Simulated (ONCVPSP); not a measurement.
## Building the ONCV potential for Se (Z = 34) (PBE, scalar-relativistic).

ONCVPSP 4.0.1 was run on this input:

```
# ATOM AND REFERENCE CONFIGURATION
# atsym  z   nc   nv     iexc    psfile
  Se 34.00    6    2        4      upf
#
#   n    l    f
    1    0    2.00
    2    0    2.00
    2    1    6.00
    3    0    2.00
    3    1    6.00
    3    2   10.00
    4    0    2.00
    4    1    4.00
#
# PSEUDOPOTENTIAL AND OPTIMIZATION
# lmax
    2
#
#   l,   rc,      ep,       ncon, nbas, qcut
    0    1.55    0.00    3    7    4.30
    1    1.70    0.00    4    7    5.40
    2    1.50    0.35    4    7    6.40
#
# LOCAL POTENTIAL
# lloc, lpopt,  rc(5),   dvloc0
    4    5    1.00    0.00
#
# VANDERBILT-KLEINMAN-BYLANDER PROJECTORs
# l, nproj, debl
    0    3    0.80
    1    1    1.00
    2    2    4.00
#
# MODEL CORE CHARGE
# icmod, fcfact, rcfact
    3    3.25    1.50
#
# LOG DERIVATIVE ANALYSIS
# epsh1, epsh2, depsh
   -2.00    5.00    0.02
#
# OUTPUT GRID
# rlmax, drl
    6.00    0.01
#
# TEST CONFIGURATIONS
# ncnf
    4
# nvcnf
#   n    l    f
    2
    4    0    2.00
    4    1    3.00
#
    2
    4    0    2.00
    4    1    2.00
#
    2
    4    0    2.00
    4    1    1.00
#
    2
    4    0    1.00
    4    1    5.00
#
```

Command:

```bash
oncvpsp.x < Se.dat > Se.out
```

Output (shortened: citation, most of the input echo, consistency checks and plot data are left out):

```
ONCVPSP  (Optimized Norm-Conservinng Vanderbilt PSeudopotential)
scalar-relativistic version 4.0.1

#   n    l    f        energy (Ha)
    1    0    2.00    -4.5955541E+02
    2    0    2.00    -5.9063462E+01
    2    1    6.00    -5.1949331E+01
    3    0    2.00    -7.8464607E+00
    3    1    6.00    -5.6219110E+00
    3    2   10.00    -1.9523039E+00
    4    0    2.00    -6.3530042E-01
    4    1    4.00    -2.3929200E-01

Reference configufation results
  iterations    24
  all-electron total energy (Ha)   -2.42996348D+03

Begin loop to  construct optimized pseudo wave functions
and semi-local pseudopoentials for all angular momenta

   Wellstate for l =  0  n =  5
     eigenvalue =   0.1647
     asymptotic potential =   0.6647
     half-point radius =  6.2181

   Wellstate for l =  0  n =  6
     eigenvalue =   0.9647
     asymptotic potential =   1.4647
     half-point radius =  5.3584

Calculating optimized projector #   1

 for l=   0

    Fraction of norm inside rc  0.396448
    Optimizing pswf for qcut=   4.31 a_B^-1,  ecut=   9.28 Ha
    Residual kinetic energy error=  1.99D-03 Ha

    Energy error per electron        Cutoff
         Ha          eV             Ha
         0.01000     0.27211        7.04
         0.00100     0.02721       13.57
         0.00010     0.00272       53.78
         0.00001     0.00027      100.58

Calculating optimized projector #   2

 for l=   0

    Fraction of norm inside rc  0.076023
    Optimizing pswf for qcut=   4.31 a_B^-1,  ecut=   9.28 Ha
    Residual kinetic energy error=  7.64D-04 Ha

    Energy error per electron        Cutoff
         Ha          eV             Ha
         0.01000     0.27211        5.67
         0.00100     0.02721        8.93
         0.00010     0.00272       25.58
         0.00001     0.00027       80.70

Calculating optimized projector #   3

 for l=   0

    Fraction of norm inside rc  0.073970
    Optimizing pswf for qcut=   4.31 a_B^-1,  ecut=   9.28 Ha
    Residual kinetic energy error=  1.62D-03 Ha

    Energy error per electron        Cutoff
         Ha          eV             Ha
         0.01000     0.27211        6.77
         0.00100     0.02721        9.97
         0.00010     0.00272       29.91
         0.00001     0.00027       80.91

Calculating optimized projector #   1

 for l=   1

    Fraction of norm inside rc  0.284948
    Optimizing pswf for qcut=   5.39 a_B^-1,  ecut=  14.53 Ha
    Residual kinetic energy error=  9.46D-05 Ha

    Energy error per electron        Cutoff
         Ha          eV             Ha
         0.01000     0.27211        3.16
         0.00100     0.02721       10.71
         0.00010     0.00272       14.50
         0.00001     0.00027       39.06

   Wellstate for l =  2  n =  4
     eigenvalue =   0.3500
     asymptotic potential =   0.8500
     half-point radius =  4.2085

   Wellstate for l =  2  n =  6
     eigenvalue =   4.3500
     asymptotic potential =   4.8500
     half-point radius =  3.0522

Calculating optimized projector #   1

 for l=   2

    Fraction of norm inside rc  0.064094
    Optimizing pswf for qcut=   6.39 a_B^-1,  ecut=  20.42 Ha
    Residual kinetic energy error=  5.65D-03 Ha

    Energy error per electron        Cutoff
         Ha          eV             Ha
         0.01000     0.27211       17.60
         0.00100     0.02721       62.79
         0.00010     0.00272       78.47
         0.00001     0.00027      109.49

Calculating optimized projector #   2

 for l=   2

    Fraction of norm inside rc  0.130449
    Optimizing pswf for qcut=   6.39 a_B^-1,  ecut=  20.42 Ha
    Residual kinetic energy error=  3.69D-01 Ha

    Energy error per electron        Cutoff
         Ha          eV             Ha
         0.01000     0.27211       91.78
         0.00100     0.02721      107.58
         0.00010     0.00272      141.68

Construct Vanderbilt / Kleinmman-Bylander projectors

B matrix Hermiticity error, ll=   0
   1   2    4.0997E-05
   1   3   -9.2243E-05
   2   3    2.2999E-05

  Orthonormal projector coefficients -1.9416E+02  1.0709E+01  1.2167E+00

B matrix Hermiticity error, ll=   2
   1   2   -1.7455E-04

  Orthonormal projector coefficients -1.6602E+01  3.5939E+00

Model core correction analysis
  based on d2Exc/dn_idn_j

d2excae - all-electron derivatives

   -3.067197D-02   -2.425275D-02
   -2.425274D-02   -2.415246D-02

d2excps - pseudofunction derivatives with no core correction

   -3.747916D-02   -2.725988D-02
   -2.726186D-02   -2.536191D-02

rms 2nd derivative error    4.058888E-03

rmatch, rhocmatch    1.2395    1.6064

Teter function model core charge with specified parameters

d2excps - pseudofunction derivatives with core correction

   -2.873333D-02   -2.292289D-02
   -2.292299D-02   -2.317013D-02

rms 2nd derivative error    1.437013E-03

Pseudoatom total energy   -9.444388

Diagnostic tests using Vanderbilt-Kleinman-Bylander pseudopotentials
  1 or more projectors used as specified by nproj input data

   l    rcore       rmatch      e in        delta e   norm test  slope test

   0   1.5559148   1.6031557  -0.6353004   0.0000601   1.0000525   1.0007951
   0   1.5559148   1.6031557   0.1646996   0.0001897   1.0001606   1.0001606
   0   1.5559148   1.6031557   0.9646996   0.0001523   1.0002645   1.0002645

   1   1.7019841   1.7536601  -0.2392920   0.0000000   1.0000023   0.9999554

   2   1.5010595   1.5466349   0.3500000   0.0000331   1.0036088   1.0036088
run_diag: lschvkbbe ERROR   2   3   2  60  4.35000001E+00  3.86500001E+00
   2   1.5010595   1.5466349   4.3500000  -0.4850000   0.5797689   1.0604641

 Testing for bound ghosts
   n   l    E NL Schr. Eq   E Basis Diag.   E Cutoff

       0                     -136.415803    107.72  WARNING - GHOST(-)
   1   0       -0.635240       -0.631145    107.72

   2   1       -0.239292       -0.225946     52.71

 Testing for highly-localized positive-energy ghosts
       l    <radius>/rc     E Basis Diag.   E Cutoff

       0        0.233719        2.434306    107.72  WARNING - GHOST(+)

       2        0.457659        0.215351    112.96  WARNING - GHOST(+)

Test configuration 0

   n   l     f        eae           eps        diff
   1   0  2.0000 -459.55540933
   2   0  2.0000  -59.06346228
   2   1  6.0000  -51.94933099
   3   0  2.0000   -7.84646070
   3   1  6.0000   -5.62191104
   3   2 10.0000   -1.95230395
   4   0  2.0000   -0.63530042   -0.63524032    6.01D-05
   4   1  4.0000   -0.23929200   -0.23929196    3.85D-08

    Total energies and differences
      AE_ref= -2.42996348D+03  AE_tst= -2.42996348D+03  dif=  0.00D+00
      PS_ref= -9.44438774D+00  PS_tst= -9.44438774D+00  dif=  1.42D-14
      PSP excitation error= -1.42D-14

Test configuration 1

   n   l     f        eae           eps        diff
   1   0  2.0000 -459.94626711
   2   0  2.0000  -59.45124352
   2   1  6.0000  -52.33751397
   3   0  2.0000   -8.23244357
   3   1  6.0000   -6.00783338
   3   2 10.0000   -2.33760164
   4   0  2.0000   -0.98705246   -0.98720209   -1.50D-04
   4   1  3.0000   -0.56618812   -0.56639338   -2.05D-04

    Total energies and differences
      AE_ref= -2.42996348D+03  AE_tst= -2.42956493D+03  dif=  3.99D-01
      PS_ref= -9.44438774D+00  PS_tst= -9.04572754D+00  dif=  3.99D-01
      PSP excitation error= -1.10D-04

Test configuration 2

   n   l     f        eae           eps        diff
   1   0  2.0000 -460.40626776
   2   0  2.0000  -59.90500246
   2   1  6.0000  -52.79205652
   3   0  2.0000   -8.68249154
   3   1  6.0000   -6.45771085
   3   2 10.0000   -2.78616712
   4   0  2.0000   -1.38307407   -1.38469090   -1.62D-03
   4   1  2.0000   -0.93578866   -0.93746406   -1.68D-03

    Total energies and differences
      AE_ref= -2.42996348D+03  AE_tst= -2.42881713D+03  dif=  1.15D+00
      PS_ref= -9.44438774D+00  PS_tst= -8.29703905D+00  dif=  1.15D+00
      PSP excitation error= -1.01D-03

Test configuration 3

   n   l     f        eae           eps        diff
   1   0  2.0000 -460.92534538
   2   0  2.0000  -60.41417354
   2   1  6.0000  -53.30244946
   3   0  2.0000   -9.18567668
   3   1  6.0000   -6.96057891
   3   2 10.0000   -3.28692252
   4   0  2.0000   -1.81255605   -1.81821994   -5.66D-03
   4   1  1.0000   -1.33821102   -1.34420831   -6.00D-03

    Total energies and differences
      AE_ref= -2.42996348D+03  AE_tst= -2.42768273D+03  dif=  2.28D+00
      PS_ref= -9.44438774D+00  PS_tst= -7.15894227D+00  dif=  2.29D+00
      PSP excitation error= -4.70D-03

Test configuration 4

   n   l     f        eae           eps        diff
   1   0  2.0000 -459.61634800
   2   0  2.0000  -59.12268290
   2   1  6.0000  -52.00836200
   3   0  2.0000   -7.90656837
   3   1  6.0000   -5.68171960
   3   2 10.0000   -2.01078580
   4   0  1.0000   -0.66564782   -0.66612204   -4.74D-04
   4   1  5.0000   -0.26193158   -0.26188852    4.31D-05

    Total energies and differences
      AE_ref= -2.42996348D+03  AE_tst= -2.42956359D+03  dif=  4.00D-01
      PS_ref= -9.44438774D+00  PS_tst= -9.04423335D+00  dif=  4.00D-01
      PSP excitation error= -2.64D-04
```

Note: ghosts flagged at negative energy: s at -3712.1 eV; GHOST(+) flagged for d at 5.9 eV, s at 66.2 eV. A true bound ghost makes a file unfit for plane-wave use.

The run took about 3.2 s on one core of a shared server CPU.
